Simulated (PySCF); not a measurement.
Job file and geometry (Å, from GFN2-xTB) of an NMR shielding run on SMILES O=C=CC[C@@H](F)C(F)F, C5H5F3O, PySCF, GIAO PBE0/pcSseg-1 NMR shielding, non-relativistic, gas phase; density fitting, a coarse starting grid and PySCF grid level 2 are the driver's defaults:

```
$ OMP_NUM_THREADS=1 python probes_run.py task.json out

{"job": {"kind": "nmr", "xc": "PBE0", "basis": "pcSseg-1"}, "charge": 0, "multiplicity": 1}
O      3.120130     1.390019    -1.666140
C      2.494413     0.837984    -0.857410
C      1.818088     0.230371     0.062991
C      0.369296     0.498616     0.371261
C     -0.509869    -0.680728    -0.052178
F     -0.210118    -1.793036     0.700634
C     -2.007366    -0.387840     0.117510
F     -2.446607     0.339214    -0.935008
F     -2.256509     0.350672     1.219789
H      2.299946    -0.556804     0.620382
H      0.244036     0.651630     1.445679
H      0.022737     1.387955    -0.155612
H     -0.334337    -0.958243    -1.099779
H     -2.604518    -1.310282     0.180823
```

Problem. What does the program print?

Solution. 
```
coarse grid: 12880 points
cycle   1  E = -567.3635196291  dE =  1.430e+00  |g| = 9.811e-01  |ddm| = 3.374e+00
cycle   2  E = -567.0371395260  dE =  3.264e-01  |g| = 1.708e+00  |ddm| = 1.591e+00
cycle   3  E = -567.5124207282  dE = -4.753e-01  |g| = 2.859e-01  |ddm| = 1.132e+00
cycle   4  E = -567.5281866548  dE = -1.577e-02  |g| = 8.405e-02  |ddm| = 2.350e-01
cycle   5  E = -567.5295173949  dE = -1.331e-03  |g| = 1.303e-02  |ddm| = 6.200e-02
cycle   6  E = -567.5295525588  dE = -3.516e-05  |g| = 4.343e-03  |ddm| = 1.460e-02
cycle   7  E = -567.5295561174  dE = -3.559e-06  |g| = 1.350e-03  |ddm| = 3.784e-03
final grid: 128920 points
cycle   8  E = -567.6151907476  dE = -3.254e-05  |g| = 1.368e-02  |ddm| = 2.604e-02
cycle   9  E = -567.6150815095  dE =  1.092e-04  |g| = 2.767e-02  |ddm| = 2.463e-02
cycle  10  E = -567.6152245501  dE = -1.430e-04  |g| = 2.796e-03  |ddm| = 1.772e-02
cycle  11  E = -567.6152260337  dE = -1.484e-06  |g| = 3.888e-04  |ddm| = 1.936e-03
cycle  12  E = -567.6152260533  dE = -1.966e-08  |g| = 1.437e-04  |ddm| = 3.635e-04
cycle  13  E = -567.6152260570  dE = -3.682e-09  |g| = 2.795e-05  |ddm| = 1.047e-04
cycle  14  E = -567.6152260571  dE = -1.204e-10  |g| = 1.178e-05  |ddm| = 2.452e-05
converged SCF energy = -567.6152260571

GIAO shielding tensors (ppm)
atom      isotropic    diamagn.    paramagn.     s11        s22        s33       span
  0 O      -44.129     400.629    -444.758   -219.787    -71.184    158.585    378.372
  1 C      -13.551     258.886    -272.436   -101.204    -53.875    114.426    215.630
  2 C      172.790     256.743     -83.953    139.117    174.995    204.257     65.140
  3 C      162.656     245.918     -83.262    155.284    156.575    176.110     20.826
  4 C       86.515     246.205    -159.690     67.386     81.565    110.593     43.208
  5 F      397.890     474.127     -76.237    373.460    388.498    431.711     58.251
  6 C       65.288     236.861    -171.573     53.025     67.218     75.623     22.598
  7 F      319.830     472.843    -153.013    210.681    333.863    414.947    204.266
  8 F      327.362     473.790    -146.427    233.812    343.800    404.475    170.662
  9 H       28.507      28.487       0.020     23.403     28.478     33.640     10.238
 10 H       28.955      29.694      -0.739     22.646     29.520     34.698     12.052
 11 H       29.434      31.097      -1.663     23.855     30.227     34.220     10.365
 12 H       27.102      30.938      -3.836     25.018     26.661     29.626      4.607
 13 H       25.292      26.462      -1.170     23.168     23.993     28.713      5.545
```

Problem. Turn these shieldings into chemical shifts. Scale: H2O for 17O (σref 336.08); TMS for 13C (σref 186.93), 1H (σref 31.72); 19F (σref 170.95) against CFCl3 (reference shieldings calculated alike).

Solution. Averaging equivalent atoms: O 0: 380.2; C 1: 200.5; C 6: 121.6; C 4: 100.4; C 3: 24.3; C 2: 14.1; F 7: -148.9; F 8: -156.4; F 5: -226.9; H 13: 6.43; H 12: 4.62; H 9: 3.21; H 10: 2.76; H 11: 2.28 ppm. Unscaled 19F shifts against computed CFCl3 carry errors that often reach 10 to 50 ppm. Unscaled 17O shifts of doubly bonded oxygen tend to come out too high, by tens of ppm or more. Experimental scales use liquid or dissolved standards, which lie at an offset from isolated H2O (liquid H2O: subtract about 36 ppm).

Size and cost of the density-fitted run: 178 basis functions, 54 s wall time on 1 thread of an Arm Neoverse N1, shared host; peak memory 0.8 GiB.
